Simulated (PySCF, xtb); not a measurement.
Series HO-SiH2-X, proton removed: substituent effects on one reactive site. All species are isolated molecules in the gas phase. One relaxed conformer stands for each flexible species; it need not be the lowest. The site is fixed along the series; a substituent can offer a better one. Strings in code marks are SMILES. Quantity: gas-phase deprotonation enthalpy at 298 K. Thermal and zero-point terms are GFN2-xTB rigid-rotor harmonic values (xtb). Level 1: PBE-D3(BJ)/def2-TZVPD // CAM-B3LYP-D3(BJ)/def2-TZVPD (PySCF). Level 2: TPSSh-D3(BJ)/def2-TZVPD // CAM-B3LYP-D3(BJ)/def2-TZVPD (PySCF).

```json
[
 {"case": "X = isocyano, proton removed: `[C-]#[N+][SiH2][O-]`", "level 1 (kcal/mol)": "335.7", "level 2 (kcal/mol)": "340.3"},
 {"case": "X = bromo, proton removed: `[O-][SiH2]Br`", "level 1 (kcal/mol)": "338.8", "level 2 (kcal/mol)": "342.8"},
 {"case": "X = fluoro, proton removed: `[O-][SiH2]F`", "level 1 (kcal/mol)": "345.5", "level 2 (kcal/mol)": "350.0"},
 {"case": "X = borono, proton removed: `[O-][SiH2]B(O)O`", "level 1 (kcal/mol)": "345.9", "level 2 (kcal/mol)": "350.6"},
 {"case": "X = mercapto, proton removed: `[O-][SiH2]S` (O–Si–S–H torsion 180°)", "level 1 (kcal/mol)": "346.2", "level 2 (kcal/mol)": "350.2"},
 {"case": "X = ethynyl, proton removed: `C#C[SiH2][O-]`", "level 1 (kcal/mol)": "347.8", "level 2 (kcal/mol)": "352.0"},
 {"case": "X = propynyl, proton removed: `CC#C[SiH2][O-]`", "level 1 (kcal/mol)": "351.7", "level 2 (kcal/mol)": "withheld"},
 {"case": "X = hydroxy, proton removed: `[O-][SiH2]O` (O–Si–O–H torsion 180°)", "level 1 (kcal/mol)": "352.8", "level 2 (kcal/mol)": "357.5"}
]
```

**Question.** Fit level 2 = a + b·x to the 7 complete rows by least squares, with x = level 1 in kcal/mol. Give a, b and the rms residual, and predict the withheld value.

**Answer.** Means of the 7 rows: x̄ = 344.67, ȳ = 349.06 kcal/mol. Σ(x − x̄)² = 195.35 and Σ(x − x̄)(y − ȳ) = 197.56, so b = 1.011 and a = ȳ − b·x̄ = 0.60 kcal/mol. The rms residual is 0.28 kcal/mol. At x = 351.7 the line gives 356.2 kcal/mol. The run for X = propynyl, proton removed: `CC#C[SiH2][O-]` gave 355.8 kcal/mol, so the line is off by 0.4 kcal/mol, within twice the rms residual.

Codes: PySCF, xtb.
